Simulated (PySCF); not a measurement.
Gas-phase reaction: 2 Cu2 + 2 NH2 = 4 CuH + N2

Method: PySCF energies (xtb for GFN2) plus ideal-gas RRHO corrections (1 bar). † marks an energy on the PBE0/def2-TZVP geometry and frequencies; other levels use their own. MP2 and CCSD(T) freeze the core. Open shells (unrestricted): NH2 (multiplicity 2); the rest are closed-shell singlets. GFN2 has no spin-polarisation term. Cu: all electrons, no relativistic terms. MP2 isn't extrapolated to the basis-set limit. CCSD(T) isn't extrapolated to the basis-set limit. Warning, large T1 diagnostic: Cu2, CuH (CCSD(T)/def2-SVP†).

```json
[
 {"level": "CCSD(T)/def2-SVP†", "ΔH°(298 K), kJ": "(withheld)"},
 {"level": "GFN2-xTB", "ΔH°(298 K), kJ": "-486"},
 {"level": "MP2/def2-SVP†", "ΔH°(298 K), kJ": "(withheld)"},
 {"level": "PBE/def2-SVP", "ΔH°(298 K), kJ": "-163"},
 {"level": "PBE0/def2-SVP†", "ΔH°(298 K), kJ": "-111"}
]
```

Task: Fill in the missing entries.

Result: 
- CCSD(T)/def2-SVP†, ΔH°(298 K), kJ: -142
- MP2/def2-SVP†, ΔH°(298 K), kJ: -186
